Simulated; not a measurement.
The program was given this input:
Input:
```yaml
crystal:
  periodic: [false, false, false]
  atoms:
    - {symbol: Te, position_ang: [-0.00000000, -0.00000000, -1.30099916]}
    - {symbol: Te, position_ang: [0.00000000, 0.00000000, 1.30099916]}
basis:
  gaussian:
    orbitals: 3-21G.json
hamiltonian:
  xc: lc_wpbe
magnetization: {spin_polarized: true, initial_magnetization: 2}
```
The basis file holds 3-21G in the JSON format of the Basis Set Exchange.

What is the computed number of basis functions (LC-WPBE/3-21G)?

66

What <S^2> does LC-WPBE/3-21G give?

2.005

What total energy does LC-WPBE/3-21G give?

-13170.3673 Eh
